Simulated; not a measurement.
Correlation energies from several functionals, in hartree. Species: Ga+ [Ar] 3d10 4s2; Kr [Kr]; Ra [Rn] 7s2; Ag [Kr] 4d10 5s1; Ca+ [Ar] 4s1. Method: non-relativistic Kohn-Sham, LDA (Slater exchange, Perdew-Wang correlation), spin-polarised, spherical densities, point nucleus; computed with a radial shooting solver on a logarithmic mesh with Libxc functionals. Every spin shell is full or empty, so the densities are truly spherical. Functionals are evaluated on that one density, not self-consistently.

functional	Ga+	Kr	Ra	Ag	Ca+
PW92	-2.7137	-3.2683	-9.1831	-4.4411	-1.5360
VWN5	-2.7264	-3.2829	-9.2191	-4.4608	-1.5431
PZ	-2.7098	-3.2664	-9.1943	-4.4386	-1.5330
Wigner	-1.5958	-1.9084	-4.7338	-2.4924	-0.95855
PBE	-1.4305	-1.7625	-5.4260	-2.4714	-0.74848
P86	-1.6273	-2.0046	-6.1078	-2.8005	-0.85533
PW91	-1.5547	-1.9101	-5.8186	-2.6694	-0.82081
AM05	-2.5000	-3.0200	-8.6624	-4.1324	-1.3973
OP (B88)	-1.4039	-1.6891	-4.6612	-2.2946	-0.77470
TPSS	-1.4346	-1.7660	-5.4243	-2.4723	-0.75111
revTPSS	-1.4577	-1.7933	-5.4724	-2.5033	-0.76796
SCAN	-1.4507	-1.7599	-5.4710	-2.4770	-0.74395
r2SCAN	-1.4603	-1.7741	-5.4914	-2.4910	-0.75126
B95	-1.7212	-2.1110	-6.7585	-2.9947	-0.88662
Tao-Mo	-1.3657	-1.6838	-5.3074	-2.3852	-0.69330

Cost: 5 timed runs behind this took 0.1 to 0.2 s of wall time each (median 0.13 s), on one thread (processor not recorded).
